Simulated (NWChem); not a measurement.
Species: C4H5FO; SMILES [C@]1(F)(C)OC=C1

```xyz
11

C      1.1500     1.2468    -0.0048
C     -0.0418     0.3359    -0.0668
F     -1.1765     1.0644     0.0144
C     -0.0663    -0.8145    -1.0511
C      0.0012    -1.6015     0.0281
O     -0.0139    -0.6442     1.0128
H      1.1410     1.9297    -0.8662
H      1.1012     1.8406     0.9194
H      2.0791     0.6632    -0.0155
H     -0.0840    -0.9178    -2.1316
H      0.0892    -2.6602     0.2824
```
Atoms are numbered in this order, from 1.

All runs use the structure optimised with PBE0/def2-SVP.

### Question
Give the principal values of the shielding tensors (ppm) of C1, C2, F3, C4, C5 from PBE/pcSseg-1, GIAO (NWChem), with their diamagnetic and paramagnetic parts as GIAO splits them.

### Answer
```
atom    σ11    σ22    σ33  isotropic  diamagnetic  paramagnetic
----  -----  -----  -----  ---------  -----------  ------------
C1    135.2  150.5  180.5      155.4        249.1         -93.7
C2     44.4   51.5   67.5       54.5        242.1        -187.6
F3    223.4  277.6  359.4      286.8        477.7        -190.9
C4    -14.1   74.2  141.3       67.1        249.7        -182.6
C5    -78.2   26.2   97.6       15.2        251.3        -236.1
```
